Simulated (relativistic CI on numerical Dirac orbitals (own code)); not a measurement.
**Cf⁴⁺ (5f8) in a crystal field**

Calculated by Dirac-Coulomb-Breit CI, orbitals from a KLI potential per configuration, QED by a radiative potential, valence Slater integrals scaled by 0.85, one configuration in a parametric crystal field (own radial code).

Field parameters in Wybourne normalisation. The field is a parameter set, without covalency.

S is read from ⟨S²⟩ = S(S + 1).

Powder χT (cm³ K mol⁻¹) by Van Vleck's formula, with temperature-independent terms:

```csv
Field,2 K,5 K,10 K,20 K,50 K,100 K,200 K,300 K
"D3h, B20 = -60, B40 = 980, B60 = -2080, B66 = 910 cm⁻¹",4.9,6.11,7.77,9.29,10.4,10.7,10.9,10.9
"D3h, B20 = 3300, B40 = 780, B60 = -570, B66 = 890 cm⁻¹",8.92,9.29,9.37,9.44,9.61,9.87,10.3,10.5
```

For D3h, B20 = -60, B40 = 980, B60 = -2080, B66 = 910 cm⁻¹: what effective moment follows at 300 K?

μ_eff = √(8χT) = 9.33 μB. The LS value g√(J(J + 1)) of the free ion's 7F_6 level is 9.72 μB. The level holds only 71 % of that term, so intermediate coupling accounts for much of any difference.
